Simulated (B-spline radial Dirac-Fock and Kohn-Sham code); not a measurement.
**EELS cross sections of the Am M2 (3p1/2) edge**

System: the free americium atom, [Rn] 5f7 7s2. Calculated with an atomic code on a B-spline grid, using the first Born approximation with generalised oscillator strengths from a Dirac-Hartree-Slater potential (longitudinal and transverse terms; continuum final states only, so no white lines or fine structure). The edge is taken at 5739.0 eV (tabulated value).

The run's input, task.json:

```json
{"items": [{
  "Z": 95,
  "q": 0,
  "cfg": [[1, 0, 2], [2, 0, 2], [2, 1, 6], [3, 0, 2], [3, 1, 6], [3, 2, 10], [4, 0, 2], [4, 1, 6], [4, 2, 10], [4, 3, 14], [5, 0, 2], [5, 1, 6], [5, 2, 10], [5, 3, 7], [6, 0, 2], [6, 1, 6], [7, 0, 2]],
  "A": 243,
  "rrms": 5.9048,
  "do": "eels",
  "beams": [[60, 5], [60, 10], [60, 50], [80, 100], [100, 5], [100, 20], [100, 100], [120, 10], [120, 20], [120, 100], [200, 10], [200, 20], [200, 100], [300, 10]],
  "edges": {"M2": 5739.0}
}]}
```

Run with: `python xray2_run.py task.json out`

Partial cross sections σ(β, Δ) in barn, integrated over a window Δ above the edge and up to the collection semi-angle β, for parallel illumination:

| E₀ (kV) | β (mrad) | Δ = 25 eV | Δ = 50 eV | Δ = 100 eV | Δ = 200 eV | Δ = 300 eV |
| --- | --- | --- | --- | --- | --- | --- |
| 60 | 5 | ? | ? | ? | ? | ? |
| 60 | 10 | 0.0312 | 0.0629 | 0.125 | 0.242 | 0.350 |
| 60 | 50 | 0.575 | 1.17 | 2.34 | 4.57 | 6.65 |
| 80 | 100 | 1.44 | 3.01 | 6.10 | 12.0 | 17.6 |
| 100 | 5 | 0.0141 | 0.0280 | 0.0552 | 0.107 | 0.155 |
| 100 | 20 | 0.196 | 0.392 | 0.774 | 1.50 | 2.18 |
| 100 | 100 | 1.45 | 3.03 | 6.16 | 12.2 | 17.8 |
| 120 | 10 | 0.0665 | 0.132 | 0.260 | 0.504 | 0.731 |
| 120 | 20 | 0.230 | 0.460 | 0.909 | 1.76 | 2.56 |
| 120 | 100 | 1.44 | 3.03 | 6.16 | 12.2 | 17.9 |
| 200 | 10 | 0.117 | 0.231 | 0.454 | 0.878 | 1.28 |
| 200 | 20 | 0.348 | 0.694 | 1.37 | 2.66 | 3.88 |
| 200 | 100 | 1.39 | 2.94 | 6.01 | 11.9 | 17.5 |
| 300 | 10 | 0.186 | 0.368 | 0.723 | 1.40 | 2.04 |

Q: Give the row for 60 kV and 5 mrad.

A: 0.00790 b for 25 eV, 0.0159 b for 50 eV, 0.0315 b for 100 eV, 0.0611 b for 200 eV, 0.0886 b for 300 eV.
